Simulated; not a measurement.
**Molecular dynamics of Cl₃Ge₂H₅S**

Input:

```yaml
crystal:
  periodic: [false, false, false]
  atoms:
    - { symbol: Ge, position_ang: [0.445708, 0.293585, 0.076849] }
    - { symbol: Ge, position_ang: [-0.236082, 0.099201, 2.878849] }
    - { symbol: H, position_ang: [-1.688342, -0.318519, 2.556072] }
    - { symbol: H, position_ang: [0.600069, -1.083628, 3.42415] }
    - { symbol: H, position_ang: [-0.268378, 1.243076, 3.942508] }
    - { symbol: Cl, position_ang: [1.796224, 0.021724, -1.638127] }
    - { symbol: Cl, position_ang: [-1.325895, 1.38674, -0.537785] }
    - { symbol: Cl, position_ang: [-0.095343, -1.863068, 0.254923] }
    - { symbol: S, position_ang: [1.733295, 2.313867, 0.870222] }
    - { symbol: H, position_ang: [2.836303, 1.562939, 1.158045] }
    - { symbol: H, position_ang: [0.806443, 1.224785, 1.828492] }
basis:
  gaussian: { orbitals: def2-SVP }
hamiltonian:
  xc: pbe
md:
  timestep: 0.5
  n_steps: 200
  ensemble: nve
  temperature: 300.0
  initial_velocities: maxwell_boltzmann
  seed: 10013
```

Run as:

```bash
$ dft run input.yaml --threads 4 --pin off --max-ram 5120MiB --backend cpu --events-out ev --progress --plain --runs-dir out
```

It starts at the highest image of a converged band. Of that band: Neighbouring images differ by up to 1.6 eV, so the band resolves the path poorly. A vibrational analysis at the climbing image gives one clearly imaginary mode, 1032i cm⁻¹, and a faint second one (17i cm⁻¹) that may be numerical noise or a soft torsion: probably a first-order saddle point.

Output, in part (one step line in 4, the closing report, with atoms numbered from 0):

```
md step     0: t =     0.00 fs  T =   300.0 K  F+E_penalty+E_count = -161456.05678276 eV  E_kin = 0.349002 eV  conserved = -161455.70778076 eV  (28 SCF iters)
md step     4: t =     2.00 fs  T =   271.9 K  F+E_penalty+E_count = -161456.02381310 eV  E_kin = 0.316269 eV  conserved = -161455.70754439 eV  (30 SCF iters)
md step     8: t =     4.00 fs  T =   229.7 K  F+E_penalty+E_count = -161455.97444923 eV  E_kin = 0.267164 eV  conserved = -161455.70728551 eV  (29 SCF iters)
md step    12: t =     6.00 fs  T =   221.9 K  F+E_penalty+E_count = -161455.96549743 eV  E_kin = 0.258088 eV  conserved = -161455.70740904 eV  (28 SCF iters)
md step    16: t =     8.00 fs  T =   229.3 K  F+E_penalty+E_count = -161455.97433348 eV  E_kin = 0.266743 eV  conserved = -161455.70759098 eV  (28 SCF iters)
md step    20: t =    10.00 fs  T =   220.5 K  F+E_penalty+E_count = -161455.96401579 eV  E_kin = 0.256480 eV  conserved = -161455.70753626 eV  (28 SCF iters)
md step    24: t =    12.00 fs  T =   211.5 K  F+E_penalty+E_count = -161455.95337510 eV  E_kin = 0.246014 eV  conserved = -161455.70736086 eV  (28 SCF iters)
md step    28: t =    14.00 fs  T =   243.0 K  F+E_penalty+E_count = -161455.99008272 eV  E_kin = 0.282747 eV  conserved = -161455.70733541 eV  (28 SCF iters)
md step    32: t =    16.00 fs  T =   320.6 K  F+E_penalty+E_count = -161456.08066376 eV  E_kin = 0.373024 eV  conserved = -161455.70764013 eV  (28 SCF iters)
md step    36: t =    18.00 fs  T =   387.3 K  F+E_penalty+E_count = -161456.15845488 eV  E_kin = 0.450606 eV  conserved = -161455.70784932 eV  (28 SCF iters)
md step    40: t =    20.00 fs  T =   406.3 K  F+E_penalty+E_count = -161456.18028318 eV  E_kin = 0.472651 eV  conserved = -161455.70763183 eV  (28 SCF iters)
md step    44: t =    22.00 fs  T =   413.0 K  F+E_penalty+E_count = -161456.18798547 eV  E_kin = 0.480455 eV  conserved = -161455.70753044 eV  (28 SCF iters)
md step    48: t =    24.00 fs  T =   432.4 K  F+E_penalty+E_count = -161456.21055159 eV  E_kin = 0.503029 eV  conserved = -161455.70752240 eV  (28 SCF iters)
md step    52: t =    26.00 fs  T =   467.1 K  F+E_penalty+E_count = -161456.25092631 eV  E_kin = 0.543347 eV  conserved = -161455.70757978 eV  (27 SCF iters)
md step    56: t =    28.00 fs  T =   505.5 K  F+E_penalty+E_count = -161456.29583802 eV  E_kin = 0.588110 eV  conserved = -161455.70772823 eV  (27 SCF iters)
md step    60: t =    30.00 fs  T =   530.0 K  F+E_penalty+E_count = -161456.32414955 eV  E_kin = 0.616597 eV  conserved = -161455.70755271 eV  (27 SCF iters)
md step    64: t =    32.00 fs  T =   578.8 K  F+E_penalty+E_count = -161456.38072966 eV  E_kin = 0.673342 eV  conserved = -161455.70738816 eV  (28 SCF iters)
md step    68: t =    34.00 fs  T =   671.6 K  F+E_penalty+E_count = -161456.48919136 eV  E_kin = 0.781347 eV  conserved = -161455.70784472 eV  (29 SCF iters)
md step    72: t =    36.00 fs  T =   736.9 K  F+E_penalty+E_count = -161456.56498008 eV  E_kin = 0.857232 eV  conserved = -161455.70774819 eV  (29 SCF iters)
md step    76: t =    38.00 fs  T =   777.3 K  F+E_penalty+E_count = -161456.61183392 eV  E_kin = 0.904249 eV  conserved = -161455.70758450 eV  (28 SCF iters)
md step    80: t =    40.00 fs  T =   824.6 K  F+E_penalty+E_count = -161456.66679062 eV  E_kin = 0.959271 eV  conserved = -161455.70752005 eV  (27 SCF iters)
md step    84: t =    42.00 fs  T =   894.8 K  F+E_penalty+E_count = -161456.74848654 eV  E_kin = 1.040999 eV  conserved = -161455.70748755 eV  (26 SCF iters)
md step    88: t =    44.00 fs  T =   988.6 K  F+E_penalty+E_count = -161456.85790594 eV  E_kin = 1.150083 eV  conserved = -161455.70782330 eV  (26 SCF iters)
md step    92: t =    46.00 fs  T =  1043.0 K  F+E_penalty+E_count = -161456.92152888 eV  E_kin = 1.213405 eV  conserved = -161455.70812413 eV  (26 SCF iters)
md step    96: t =    48.00 fs  T =  1030.9 K  F+E_penalty+E_count = -161456.90666873 eV  E_kin = 1.199342 eV  conserved = -161455.70732690 eV  (27 SCF iters)
md step   100: t =    50.00 fs  T =  1075.2 K  F+E_penalty+E_count = -161456.95850799 eV  E_kin = 1.250842 eV  conserved = -161455.70766632 eV  (26 SCF iters)
md step   104: t =    52.00 fs  T =  1126.0 K  F+E_penalty+E_count = -161457.01809478 eV  E_kin = 1.309977 eV  conserved = -161455.70811803 eV  (26 SCF iters)
md step   108: t =    54.00 fs  T =  1092.4 K  F+E_penalty+E_count = -161456.97854336 eV  E_kin = 1.270806 eV  conserved = -161455.70773711 eV  (26 SCF iters)
md step   112: t =    56.00 fs  T =  1033.8 K  F+E_penalty+E_count = -161456.91004078 eV  E_kin = 1.202661 eV  conserved = -161455.70738004 eV  (26 SCF iters)
md step   116: t =    58.00 fs  T =  1025.6 K  F+E_penalty+E_count = -161456.90046843 eV  E_kin = 1.193150 eV  conserved = -161455.70731831 eV  (26 SCF iters)
md step   120: t =    60.00 fs  T =  1076.0 K  F+E_penalty+E_count = -161456.95962046 eV  E_kin = 1.251795 eV  conserved = -161455.70782562 eV  (26 SCF iters)
md step   124: t =    62.00 fs  T =  1094.0 K  F+E_penalty+E_count = -161456.98069793 eV  E_kin = 1.272650 eV  conserved = -161455.70804791 eV  (26 SCF iters)
md step   128: t =    64.00 fs  T =  1062.9 K  F+E_penalty+E_count = -161456.94374278 eV  E_kin = 1.236556 eV  conserved = -161455.70718649 eV  (27 SCF iters)
md step   132: t =    66.00 fs  T =  1112.7 K  F+E_penalty+E_count = -161457.00214527 eV  E_kin = 1.294438 eV  conserved = -161455.70770723 eV  (26 SCF iters)
md step   136: t =    68.00 fs  T =  1171.5 K  F+E_penalty+E_count = -161457.07089839 eV  E_kin = 1.362866 eV  conserved = -161455.70803216 eV  (27 SCF iters)
md step   140: t =    70.00 fs  T =  1165.1 K  F+E_penalty+E_count = -161457.06314036 eV  E_kin = 1.355431 eV  conserved = -161455.70770912 eV  (26 SCF iters)
md step   144: t =    72.00 fs  T =  1145.1 K  F+E_penalty+E_count = -161457.03957858 eV  E_kin = 1.332156 eV  conserved = -161455.70742279 eV  (25 SCF iters)
md step   148: t =    74.00 fs  T =  1170.1 K  F+E_penalty+E_count = -161457.06858534 eV  E_kin = 1.361226 eV  conserved = -161455.70735965 eV  (25 SCF iters)
md step   152: t =    76.00 fs  T =  1245.5 K  F+E_penalty+E_count = -161457.15675464 eV  E_kin = 1.448932 eV  conserved = -161455.70782247 eV  (26 SCF iters)
md step   156: t =    78.00 fs  T =  1285.3 K  F+E_penalty+E_count = -161457.20325832 eV  E_kin = 1.495199 eV  conserved = -161455.70805894 eV  (26 SCF iters)
md step   160: t =    80.00 fs  T =  1266.4 K  F+E_penalty+E_count = -161457.18047004 eV  E_kin = 1.473268 eV  conserved = -161455.70720203 eV  (25 SCF iters)
md step   164: t =    82.00 fs  T =  1323.9 K  F+E_penalty+E_count = -161457.24758208 eV  E_kin = 1.540103 eV  conserved = -161455.70747881 eV  (25 SCF iters)
md step   168: t =    84.00 fs  T =  1420.9 K  F+E_penalty+E_count = -161457.36103866 eV  E_kin = 1.653021 eV  conserved = -161455.70801716 eV  (25 SCF iters)
md step   172: t =    86.00 fs  T =  1452.8 K  F+E_penalty+E_count = -161457.39793728 eV  E_kin = 1.690096 eV  conserved = -161455.70784158 eV  (25 SCF iters)
md step   176: t =    88.00 fs  T =  1443.0 K  F+E_penalty+E_count = -161457.38613518 eV  E_kin = 1.678644 eV  conserved = -161455.70749141 eV  (25 SCF iters)
md step   180: t =    90.00 fs  T =  1461.5 K  F+E_penalty+E_count = -161457.40763878 eV  E_kin = 1.700223 eV  conserved = -161455.70741594 eV  (25 SCF iters)
md step   184: t =    92.00 fs  T =  1518.4 K  F+E_penalty+E_count = -161457.47437288 eV  E_kin = 1.766389 eV  conserved = -161455.70798423 eV  (28 SCF iters)
md step   188: t =    94.00 fs  T =  1514.1 K  F+E_penalty+E_count = -161457.46962095 eV  E_kin = 1.761440 eV  conserved = -161455.70818072 eV  (26 SCF iters)
md step   192: t =    96.00 fs  T =  1439.1 K  F+E_penalty+E_count = -161457.38137966 eV  E_kin = 1.674177 eV  conserved = -161455.70720276 eV  (27 SCF iters)
md step   196: t =    98.00 fs  T =  1447.3 K  F+E_penalty+E_count = -161457.39133165 eV  E_kin = 1.683720 eV  conserved = -161455.70761169 eV  (26 SCF iters)
md step   200: t =   100.00 fs  T =  1485.3 K  F+E_penalty+E_count = -161457.43589080 eV  E_kin = 1.727937 eV  conserved = -161455.70795346 eV  (27 SCF iters)
Total energy: -161457.43593448 eV, -5933.4513308114 hartree
Atom 0 at     0.608534     0.465719    -0.462171 Å, force    -0.255028     1.685488     1.175151 eV/Å
Atom 1 at    -0.460744    -0.109047     3.620379 Å, force     0.244685     0.870098    -0.239510 eV/Å
Atom 2 at    -0.706057     0.613706     2.242977 Å, force     0.225974    -0.102234     0.517631 eV/Å
Atom 3 at    -1.828292    -0.549657     4.079926 Å, force    -0.566858    -0.839774     0.026331 eV/Å
Atom 4 at    -0.208144     0.914966     4.737782 Å, force     0.360938     0.386227     0.076944 eV/Å
Atom 5 at     1.982678    -0.091079    -1.998359 Å, force     0.077853     0.052051    -0.684906 eV/Å
Atom 6 at    -1.436172     1.267023    -0.636483 Å, force     0.408139     0.149124    -0.591037 eV/Å
Atom 7 at     0.003735    -1.382312     0.377281 Å, force     0.237764    -1.088316     0.335532 eV/Å
Atom 8 at     1.732990     2.138011     0.738972 Å, force    -0.522768    -1.047097    -0.703035 eV/Å
Atom 9 at     2.583428     2.195438    -0.329723 Å, force     0.106238     0.055066     0.155741 eV/Å
Atom 10 at     0.746845    -1.080596     3.597988 Å, force    -0.316938    -0.120633    -0.068842 eV/Å
Dipole moment:     0.303272     0.028434    -0.200188 e Å
```

All steps were run. The conserved energy stayed within 0.062 meV per atom of its start (net change -0.016 meV per atom), so the integration is sound. The kinetic energy rose, since the run started high on the potential surface and went downhill. It ends in pieces (Cl3GeHS + GeH4), so much of that is their flight and rotation, not heat. A run of 0.1 ps of so small a system gives no equilibrium averages. The orbitals stay closed-shell, which can raise the energy where a bond breaks towards radicals; this wasn't checked here.

Between its relaxed ends the band would form Ge1–S9, Ge2–H11 and break Ge1–Ge2, S9–H11. These pairs go: Ge1–S9 2.52 → 2.35 Å, Ge2–H11 1.86 → 1.55 Å, Ge1–Ge2 2.89 → 4.26 Å, S9–H11 1.72 → 4.42 Å. In the last frame they stand as after the step (other bonds may differ from the relaxed reactants and products). It ends as Cl3GeHS + GeH4. Pairs count as bonded within 1.25 times the sum of covalent radii (0.12 Å more for H–H).

Last frame:

```xyz
11
Properties=species:S:1:pos:R:3
Ge 0.609 0.466 -0.462
Ge -0.461 -0.109 3.620
H -0.706 0.614 2.243
H -1.828 -0.550 4.080
H -0.208 0.915 4.738
Cl 1.983 -0.091 -1.998
Cl -1.436 1.267 -0.636
Cl 0.004 -1.382 0.377
S 1.733 2.138 0.739
H 2.583 2.195 -0.330
H 0.747 -1.081 3.598
```

Run time: 6.7 min on 4 threads of Intel(R) Xeon(R) Platinum 8259CL CPU @ 2.50GHz (Skylake/Cascade Lake) (shared host), peak memory 0.31 GiB.
